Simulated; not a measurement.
Consider the formal hydrolysis of the Al–Cl bond: `C[CH2][Al]([F])[Cl]` + H₂O → `C[CH2][Al]([OH])[F]` + HCl.

Calculated with an electronic-structure code (gas phase, PBE0-D4/def2-TZVP geometries, no zero-point term in ΔE). CCSD(T)/CBS is the MP2 limit (def2-TZVPP, def2-QZVPP) plus CCSD(T) − MP2 in def2-TZVPP, frozen cores. This one scheme is used for every species. Functionals use def2-TZVPP. B3LYP here is the variant with VWN-RPA as its local correlation; programs differ in this. HSE06 is defined as in plane-wave codes. One conformer a species, not always the lowest.

`C[CH2][Al]([F])[Cl]`:

Z-matrix (Å, degrees):
```
C
C 1 1.528
H 1 1.092 2 111.7
H 1 1.093 2 111.5 3 120.2
H 1 1.092 2 111.8 3 -119.6
Al 2 1.938 1 115.9 3 60.2
H 2 1.097 1 110.7 3 -177.7
H 2 1.097 1 110.8 3 -62.2
Cl 6 2.090 2 122.8 1 2.0
F 6 1.646 2 120.9 1 -178.1
```

H₂O:

Cartesian coordinates in Å:
```
O 0.348 -0.144 0.098
H 0.106 0.779 -0.010
H -0.455 -0.635 -0.087
```

`C[CH2][Al]([OH])[F]`:

```xyz
11

C    -0.238    0.547    1.413
C    -0.843   -0.274    0.274
Al    0.271   -0.476   -1.301
O     1.810    0.218   -1.368
F    -0.266   -1.334   -2.609
H    -0.004    1.566    1.096
H    -0.919    0.617    2.266
H     0.696    0.110    1.774
H    -1.797    0.160   -0.049
H    -1.106   -1.281    0.623
H     2.397    0.147   -2.119
```

HCl:

```xyz
2

Cl   -0.447    0.437   -0.133
H     0.447   -0.437    0.133
```

```tsv
level	ΔE (kJ/mol)	difference from CCSD(T)/CBS
LDA (SPW92)	21.7	-6.3
revPBE-D4	28.0	0.0
BLYP-D4	20.0	-8.0
PBE0-D4	30.4	2.4
B3LYP-D4	22.9	-5.1
r2SCANh-D4	27.4	-0.6
r2SCAN0-D4	28.9	0.9
HSE06-D4	30.8	2.8
BHLYP-D4	26.0	-2.0
CAM-B3LYP-D4	19.8	-8.2
ωB97X-V	25.4	-2.6
ωB97M-V	25.6	-2.4
PBE-QIDH	29.0	1.0
PBE	25.8	-2.2
revPBE	27.1	-0.9
BLYP	17.5	-10.5
r2SCAN	26.0	-2.0
PBE0	29.1	1.1
B3LYP	20.5	-7.5
r2SCANh	27.0	-1.0
r2SCAN0	28.4	0.4
HSE06	29.5	1.5
BHLYP	23.1	-4.9
CAM-B3LYP	18.2	-9.8
LC-ωPBE	24.5	-3.5
RPA@PBE/def2-TZVPP	19.1	-8.9
HF/def2-SVP	31.4	3.4
MP2/def2-SVP	22.7	-5.3
CCSD/def2-SVP	22.3	-5.7
HF/def2-TZVPP	27.9	-0.1
MP2/def2-TZVPP	24.7	-3.3
SCS-MP2/def2-TZVPP	22.0	-6.0
CCSD/def2-TZVPP	22.4	-5.6
CCSD(T)/def2-TZVPP	22.7	-5.3
HF/def2-QZVPP	27.6	-0.4
MP2/def2-QZVPP	27.6	-0.4
SCS-MP2/def2-QZVPP	25.0	-3.0
HF/CBS(def2)	27.5	-0.5
MP2/CBS(def2)	30.0	2.0
CCSD/CBS(def2)	27.7	-0.3
CCSD(T)/CBS	28.0	0
```

Largest T1 diagnostic among the species: 0.011.

From PBE to PBE0 (25 % exact exchange), in def2-TZVPP and without D4, ΔE moves by +3.3 kJ/mol. Leaving LDA and LC-ωPBE aside and taking each functional with its dispersion term where it has one, the values spread over 11.0 kJ/mol, from CAM-B3LYP-D4 to HSE06-D4. LDA lies −4.1 kJ/mol from PBE without D4. At CCSD(T), def2-SVP lies −5.8 kJ/mol from the extrapolated value and def2-TZVPP −5.3 kJ/mol.

CCSD(T)/CBS has its own doubt, a few kJ/mol and more with outer-core shells, so smaller differences from it don't rank the levels.

Wall-clock times of runs on species here (2 to 11 atoms): revPBE-D4/def2-TZVPP single point (4 runs), 0.2 to 1.6 s each; BHLYP-D4/def2-TZVPP single point (4 runs), 0.25 to 2.2 s each; B3LYP-D4/def2-TZVPP single point (4 runs), 0.25 to 3.3 s each; r2SCANh-D4/def2-TZVPP single point (4 runs), 0.4 to 3.8 s each; wB97M-V/def2-TZVPP single point (4 runs), 0.55 to 8.5 s each; PBE0-D4/def2-TZVP vibrational analysis (4 runs), 0.8 s to 1.8 min each. They ran on 2 to 4 threads of AMD EPYC 9R45 or Arm Neoverse V2 (where recorded). Some hosts were shared, and the program was a development build.
